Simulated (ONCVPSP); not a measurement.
**How hard is this californium (Cf) ONCV potential?**

* Element: californium
* Generator: ONCVPSP 4.0.1
* Type: optimised norm-conserving Vanderbilt (ONCV)
* Functional: PBE
* Relativity: fully relativistic
* Frozen core: [Xe] 4f14 5d10
* Valence charge: 20
* Reference configuration: 5f9.5 6s2 6p6 6d0.5 7s2
* Partial waves: 6s+7s: rc 2.15 bohr, ncon 3, nbas 6, qcut 6.2 1/bohr, 2 projectors; 6p: rc 2.00 bohr, ncon 4, nbas 8, qcut 6.9 1/bohr, 2 projectors, debl 2 Ha; 6d: rc 3.80 bohr, ncon 3, nbas 8, qcut 4.7 1/bohr, 2 projectors, debl 0.5 Ha; 5f: rc 2.08 bohr, ncon 3, nbas 7, qcut 9.6 1/bohr, 2 projectors, debl 1.4 Ha
* Local potential: polynomial inside 1.25 bohr (lpopt 2, dvloc0 2 Ha)
* Core correction: Teter function, fcfact 5.5, rcfact 1

Open shells are filled in proportion to 2j + 1.

Task: For each optimised wave give the share of its norm inside rc, the residual kinetic energy above qcut (Ha) and the cutoffs (Ha) for errors of 10, 1, 0.1 and 0.01 mHa per electron.

Result:

```json
{"wave": "6s", "norm inside rc": "0.966", "residual KE": "1.5e-06", "10 mHa": "9.8", "1 mHa": "13.0", "0.1 mHa": "15.5", "0.01 mHa": "17.4"}
{"wave": "7s", "norm inside rc": "0.072", "residual KE": "4.6e-07", "10 mHa": "7.2", "1 mHa": "11.5", "0.1 mHa": "14.5", "0.01 mHa": "16.6"}
{"wave": "6p j=3/2", "norm inside rc": "0.721", "residual KE": "9.5e-07", "10 mHa": "11.9", "1 mHa": "16.1", "0.1 mHa": "19.1", "0.01 mHa": "21.7"}
{"wave": "p projector 2 j=3/2", "norm inside rc": "0.078", "residual KE": "1.9e-06", "10 mHa": "11.1", "1 mHa": "16.0", "0.1 mHa": "19.4", "0.01 mHa": "22.2"}
{"wave": "6p j=1/2", "norm inside rc": "0.872", "residual KE": "1.5e-06", "10 mHa": "10.4", "1 mHa": "15.9", "0.1 mHa": "19.2", "0.01 mHa": "22.0"}
{"wave": "p projector 2 j=1/2", "norm inside rc": "0.086", "residual KE": "5.2e-06", "10 mHa": "6.8", "1 mHa": "16.1", "0.1 mHa": "19.9", "0.01 mHa": "23.1"}
{"wave": "6d j=5/2", "norm inside rc": "0.624", "residual KE": "3.8e-10", "10 mHa": "3.6", "1 mHa": "5.2", "0.1 mHa": "6.6", "0.01 mHa": "7.8"}
{"wave": "d projector 2 j=5/2", "norm inside rc": "0.157", "residual KE": "1.3e-09", "10 mHa": "3.8", "1 mHa": "5.4", "0.1 mHa": "6.8", "0.01 mHa": "8.0"}
{"wave": "6d j=3/2", "norm inside rc": "0.710", "residual KE": "8.8e-10", "10 mHa": "4.1", "1 mHa": "5.6", "0.1 mHa": "6.9", "0.01 mHa": "8.1"}
{"wave": "d projector 2 j=3/2", "norm inside rc": "0.158", "residual KE": "2.6e-09", "10 mHa": "4.0", "1 mHa": "5.7", "0.1 mHa": "7.1", "0.01 mHa": "8.2"}
{"wave": "5f j=7/2", "norm inside rc": "0.923", "residual KE": "7.2e-08", "10 mHa": "28.4", "1 mHa": "33.2", "0.1 mHa": "37.1", "0.01 mHa": "40.4"}
{"wave": "f projector 2 j=7/2", "norm inside rc": "0.091", "residual KE": "6.0e-08", "10 mHa": "25.7", "1 mHa": "31.7", "0.1 mHa": "36.4", "0.01 mHa": "40.0"}
{"wave": "5f j=5/2", "norm inside rc": "0.936", "residual KE": "5.2e-08", "10 mHa": "28.6", "1 mHa": "33.4", "0.1 mHa": "37.3", "0.01 mHa": "40.5"}
{"wave": "f projector 2 j=5/2", "norm inside rc": "0.094", "residual KE": "6.8e-08", "10 mHa": "25.9", "1 mHa": "31.9", "0.1 mHa": "36.5", "0.01 mHa": "40.2"}
```

The occupied waves need 33 Ha and 37 Ha for 1 and 0.1 mHa. Note: ghosts flagged at negative energy: d5/2 at -9014.8 eV; GHOST(+) flagged for s at 127.1 eV. A true bound ghost makes a file unfit for plane-wave use. 1 of 4 tests not solved or not reliable.

Run time: the ONCVPSP run behind this needed 8.5 s on one thread (processor not recorded).
